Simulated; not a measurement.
Minus the highest occupied eigenvalue as an estimate of the ionisation energy, Sn20+ to Sn39+. The LB94 potential has the -1/r tail that LDA and GGA lack but no energy functional. All-electron calculation, non-relativistic Kohn-Sham, LB94 model potential, spin-polarised, spherical densities, point nucleus; open shells are filled with parallel spins first (spin-orbit coupling, left out, can overturn this in heavy ions); relativity is left out, which matters for an element this heavy. Program: a radial shooting solver on a logarithmic mesh with Libxc functionals.

| species | configuration | HOMO | -e(HOMO) (eV) | <r> (bohr) | IE, NIST (eV) | kind |
|---|---|---|---|---|---|---|
| Sn20+ | [Ar] 3d10 4s2 | 4s | 601.50 | 0.730 | 608 | theory |
| Sn21+ | [Ar] 3d10 4s1 | 4s up | 634.15 | 0.723 | 642.4 | semi-emp. |
| Sn22+ | [Ar] 3d10 | 3d | 1125.6 | 0.306 | 1127 | theory |
| Sn23+ | [Ar] 3d9 | 3d down | 1196.0 | 0.301 | 1195 | theory |
| Sn24+ | [Ar] 3d8 | 3d down | 1267.9 | 0.297 | 1269 | theory |
| Sn25+ | [Ar] 3d7 | 3d down | 1341.1 | 0.293 | 1347 | theory |
| Sn26+ | [Ar] 3d6 | 3d down | 1415.5 | 0.289 | 1421 | theory |
| Sn27+ | [Ar] 3d5 | 3d up | 1507.5 | 0.285 | 1508 | theory |
| Sn28+ | [Ar] 3d4 | 3d up | 1586.1 | 0.282 | 1596 | theory |
| Sn29+ | [Ar] 3d3 | 3d up | 1666.0 | 0.278 | 1676 | theory |
| Sn30+ | [Ar] 3d2 | 3d up | 1747.1 | 0.274 | 1763 | theory |
| Sn31+ | [Ar] 3d1 | 3d up | 1829.4 | 0.271 | 1844 | theory |
| Sn32+ | [Ar] | 3p | 2059.6 | 0.307 | 2074 | semi-emp. |
| Sn33+ | [Ne] 3s2 3p5 | 3p down | 2133.6 | 0.304 | 2142 | semi-emp. |
| Sn34+ | [Ne] 3s2 3p4 | 3p down | 2208.2 | 0.301 | 2227 | semi-emp. |
| Sn35+ | [Ne] 3s2 3p3 | 3p up | 2295.4 | 0.300 | 2326 | semi-emp. |
| Sn36+ | [Ne] 3s2 3p2 | 3p up | 2372.1 | 0.297 | 2443 | semi-emp. |
| Sn37+ | [Ne] 3s2 3p1 | 3p up | 2449.3 | 0.295 | 2499 | semi-emp. |
| Sn38+ | [Ne] 3s2 | 3s | 2606.4 | 0.308 | 2687 | semi-emp. |
| Sn39+ | [Ne] 3s1 | 3s up | 2684.9 | 0.306 | 2762.5 | semi-emp. |

Reference values: NIST Atomic Spectra Database (exp. = measured, semi-emp. = semi-empirical, theory = theoretical value adopted there). Relativity is left out here, which matters for elements this heavy. Open shells are spherical and high-spin; term and fine-structure splittings are not resolved. For the highly charged ions the gap to NIST does not measure LB94 alone. Relativity, which these runs lack, binds the s electron of Sn39+ more strongly by about 67 eV (Dirac minus Schroedinger energy of a one-electron ion with the same level; inner penetration adds to it), while NIST minus -e(HOMO) is 77.617 eV. Steps in the NIST column where removal passes from j = l + 1/2 to j = l - 1/2 have no counterpart in these runs.

Cost: 20 timed runs behind this took 0.08 to 0.12 s of wall time each (median 0.1 s), on one thread (processor not recorded).
